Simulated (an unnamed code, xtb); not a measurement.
## Isomers of C6H4F2O in order of energy

3 gas-phase structures of C6H4F2O, from a drawn sample of its isomers (lower ones may exist). Each was relaxed with GFN2-xTB:

A. `C=C1C=CC(=C(F)F)O1`, a singlet
B. `O=C1C=CC=C(F)[C@@H]1F`, a singlet
C. `Oc1cc(F)ccc1F`, a singlet

**Question.** Estimate their order in r2SCAN-D4/def2-SVP energy at these geometries, lowest first.

**Answer.** Calculated order at r2SCAN-D4/def2-SVP: C (0.0), B (125.3), A (168.8) kJ/mol.

Energies above the lowest of each column, in kJ/mol; the last columns are at B3LYP-D3(BJ)/def2-SVP geometries and were run for some of them only (a dash: not run or not comparable):

```tsv
structure	GFN2-xTB	HF/STO-3G	r2SCAN-D4/def2-SVP	B3LYP-D3(BJ)/def2-SVP	CCSD(T)/def2-SVP + ΔMP2/def2-TZVPP
C	0.0	0.0	0.0	0.0	0.0
B	138.4	129.3	125.3	116.1	106.6
A	131.2	148.6	168.8	–	–
```

Every level run on C puts it lowest or level with the lowest. Some further structures that were screened fall inside this span and aren't listed. Flexible structures stand in one conformer each, not always the lowest. Frequencies (GFN2-xTB) were run for B, C alone. ΔMP2 is the change of the MP2 energy from the smaller to the larger basis.

Programs: unnamed code, xtb 6.7.1.

Wall time of the runs with 13 atoms in the input: unnamed code (12 runs), 0.2 to 46 s each. They ran on 4 threads of Arm Neoverse V1. The hosts were shared, so the times are rough. The unnamed code was a development build.
